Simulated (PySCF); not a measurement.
Method: core-valence-separated Tamm–Dancoff BHandHLYP/aug-pcX-1 (pcseg-1 on H) in PySCF, non-relativistic, gas phase, PBE0-D3(BJ)/def2-SVP geometry. No empirical shift is added; at this level the pattern usually sits a few eV under experiment.

Main lines of an unknown, eV (oscillator strength): C K: 282.8 (0.052), 283.8 (0.053), 284.0 (0.063), 284.7 (0.011), 285.1 (0.033); N K: 400.7 (0.074), 407.5 (0.008), 408.0 (0.034), 408.8 (0.011). Listed: the first five lines at most of each edge with a tenth or more of its strongest line's intensity; roots within 0.03 eV on the same or equivalent atoms are summed. Only the lowest roots were sought, and the top ones are left out.

Question: Which candidate gives them?
A. `O=[N+]([O-])C1=CC=CO1`
B. `O=COc1cnoc1`

Answer: A. 

- `O=[N+]([O-])c1ccco1`: C K: 282.8 (0.052), 283.8 (0.053), 284.0 (0.063), 284.7 (0.011), 285.1 (0.033); N K: 400.7 (0.074), 407.5 (0.008), 408.0 (0.034), 408.8 (0.011). First C line listed at 282.8 eV, hole on the aromatic CH carbon (1s→π*); first N line listed at 400.7 eV, hole on the nitro nitrogen (1s→π*).
- `O=COc1cnoc1`: C K: 283.7 (0.059), 284.2 (0.066), 285.0 (0.084), 285.6 (0.058), 287.1 (0.025); N K: 397.9 (0.060), 401.0 (0.072). First C line listed at 283.7 eV, hole on the aromatic CH next to a ring nitrogen (1s→π*); first N line listed at 397.9 eV, hole on the pyridine-type nitrogen (1s→π*).

One conformer each; other structures than these candidates weren't tested.

Shape of the structure used: `[O:1]=[N+:2]([O-:3])[c:4]1[cH:5][cH:6][cH:7][o:8]1`: O1–N2–C4–C5 180°.

Of two timed runs behind this (inputs of 11 atoms), the shorter needed 32 s of wall time and the longer 33 s, on one thread (processor not recorded).
